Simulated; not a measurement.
Two isomers of C2H6ClFGe: A = `C[CH](Cl)[GeH2][F]`, B = `[CH3][Ge]([CH3])([F])[Cl]`.

Gas-phase electronic energies from the program, PBE0-D4/def2-TZVP geometries. CCSD(T)/CBS adds triple-zeta CCSD(T) − MP2 to the extrapolated MP2 energy (def2 sets, frozen cores). Functionals use def2-TZVPP. B3LYP here is the variant with VWN-RPA as its local correlation; programs differ in this. For Ge outer-core shells are correlated without core-valence functions, which leaves a few kJ/mol of doubt a bond. Scalar relativity is left out up to krypton. Each species was taken in one conformer, which may not be the lowest.

(1) Which isomer does CCSD(T)/CBS put lower? Give the gap. (Best estimate.)

(2) Give E(B) − E(A) in kJ/mol with r2SCAN-D4, B3LYP, ωB97M-V, MP2/def2-TZVPP, CCSD/def2-TZVPP, B2PLYP, HF/def2-TZVPP. (Estimate.)

Largest T1 diagnostic: 0.011.

## Answers

(1) Computed: B, by 202.9 kJ/mol.

(2) The program gave: r2SCAN-D4 -208.6, B3LYP -204.1, ωB97M-V -205.0, MP2/def2-TZVPP -212.0, CCSD/def2-TZVPP -208.1, B2PLYP -207.1, HF/def2-TZVPP -213.9. None reverses the order clearly.

From PBE to PBE0 (25 % exact exchange), in def2-TZVPP and without D4, E(B) − E(A) moves by −6.1 kJ/mol.

Wall times of runs on species here (11 atoms): CCSD(T)/def2-TZVPP single point (2 runs), 3.7 to 3.8 s each on one NVIDIA H100 GPU, with 2 threads; wB97M-V/def2-TZVPP single point (2 runs), 20 to 21 s each on 2 threads. The processor was AMD EPYC 7R13. The hosts and some GPUs were shared, so the times are rough. The program was a development build.
